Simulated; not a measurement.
Compare A (`C=C(Br)N[SiH3]`) with its isomer B (`CN(C)[Si]Br`).

Computed with an electronic-structure code on PBE0-D4/def2-TZVP structures; ΔE is electronic, products minus reactants. CCSD(T)/CBS is the MP2 limit (def2-TZVPP, def2-QZVPP) plus CCSD(T) − MP2 in def2-TZVPP, frozen cores. DFT in def2-TZVPP. For Br outer-core shells are correlated without core-valence functions, which leaves a few kJ/mol of doubt a bond. Scalar relativity is left out up to krypton. Each species was taken in one conformer, which may not be the lowest.

A:

Z-matrix (Å, degrees):
```
Si
N 1 1.738
H 1 1.486 2 111.8
H 1 1.484 2 110.1 3 120.4
H 1 1.482 2 105.1 3 -119.5
C 2 1.373 1 124.6 3 -63.7
H 2 1.006 1 120.0 3 114.0
Br 6 1.901 2 113.2 1 -170.1
C 6 1.330 2 127.1 1 8.5
H 9 1.085 6 120.3 2 3.7
H 9 1.078 6 121.5 2 -176.4
```

B:

Z-matrix (Å, degrees):
```
C
N 1 1.445
H 1 1.096 2 110.4
H 1 1.088 2 110.6 3 120.5
H 1 1.096 2 110.4 3 -119.0
C 2 1.452 1 112.4 3 59.4
Si 2 1.710 1 132.3 3 -120.6
H 6 1.094 2 110.3 1 180.0
H 6 1.096 2 110.9 1 60.1
H 6 1.096 2 110.9 1 -60.1
Br 7 2.286 2 102.2 1 -0.0
```

Question: Which isomer does CCSD(T)/CBS put lower? Give the gap. (Estimate.)

Answer: Computed: B, by 125.5 kJ/mol.

Question: Give E(B) − E(A) in kJ/mol with HF/def2-TZVPP, PBE-D4, CCSD/def2-TZVPP, B2PLYP, PBE0-D4, ωB97M-V, CCSD(T)/def2-TZVPP. (Estimate.)

Answer: Computed: HF/def2-TZVPP -110.9, PBE-D4 -130.5, CCSD/def2-TZVPP -124.0, B2PLYP -122.0, PBE0-D4 -129.9, ωB97M-V -132.6, CCSD(T)/def2-TZVPP -123.5. None reverses the order clearly.

Largest T1 diagnostic: 0.012.

In def2-TZVPP, CCSD(T) changes the Hartree–Fock value by −12.5 kJ/mol (the triples alone add +0.5 kJ/mol) and MP2 changes it by −8.4 kJ/mol.

Wall-clock times of runs on species here (11 atoms): PBE-D4/def2-TZVPP single point (2 runs), 2.7 to 3.4 s each; PBE0-D4/def2-TZVPP single point (2 runs), 3.6 to 4.9 s each; wB97M-V/def2-TZVPP single point (2 runs), 13 to 18 s each; MP2/def2-QZVPP single point (2 runs), 30 to 38 s each; PBE0-D4/def2-TZVP vibrational analysis, 3.2 min; CCSD(T)/def2-TZVPP single point (2 runs), 4.4 to 5.9 min each. They ran on 4 threads of Arm Neoverse V1 or Arm Neoverse V2. The hosts were shared, so the times are rough. The program was a development build.
